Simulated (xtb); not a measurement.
xtb was given this input:
```
$ xtb mol.xyz --gfn 0 --chrg -2 --uhf 0 --json

# file mol.xyz
15

Si     0.95754715     1.34339082     1.09853405
Si     1.79918819    -0.67510847     0.37619988
Si     0.23339394    -1.65177294    -0.99528035
Si    -1.65561408    -0.34099255    -0.98845436
Si    -1.33965070     1.36082810     0.53090053
H      0.88350021     1.29925864     2.60848582
H      2.15431530     2.28843441     1.11151679
H      2.32152697    -1.68543339     1.33702343
H      3.05469619    -0.46060123    -0.39061996
H     -0.05401588    -3.05462723    -0.61303891
H      0.75209162    -1.88578642    -2.36382099
H     -2.82429245    -1.17000945    -0.59190902
H     -2.07472770    -0.06121157    -2.38946918
H     -1.44463035     2.67196513    -0.21561395
H     -2.69656681     1.54918175     1.20084944
```

Task: What does this run give for the HOMO-LUMO gap, partial charges in atom order, total energy?

Result: 
| Item | Result |
|---|---|
| HOMO-LUMO gap | 0.71 eV |
| partial charges in atom order | Si1 0.18, Si2 0.21, Si3 0.21, Si4 0.21, Si5 0.18, H6 -0.30, H7 -0.30, H8 -0.30, H9 -0.30, H10 -0.30, H11 -0.30, H12 -0.30, H13 -0.30, H14 -0.30, H15 -0.30 |
| total energy | -17.2126 Eh |
